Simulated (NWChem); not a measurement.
|  | SMILES | formula | geometry optimised at |
|---|---|---|---|
| A | FC=C=C | C3H3F | PBE-D3(BJ)/def2-SVP |
| B | [NH2][Nb](=[O])([Cl])[Cl] | NbNH2OCl2 | PBE0/def2-SVP |
| C | FC=C=C(Cl)Cl | C3HCl2F | PBE0/def2-SVP |
| D | [OH][Al]([N]=C=O)[OH] | CH2AlNO3 | PBE-D3(BJ)/def2-SVP |

Rank by dipole moment, lowest first, as NWChem gives it at PBE0/def2-SVP; def2 core potentials past Kr. Flexible species stand in one conformer each, which need not be the lowest.

C (1.28 D), A (1.69 D), D (2.74 D), B (3.71 D)
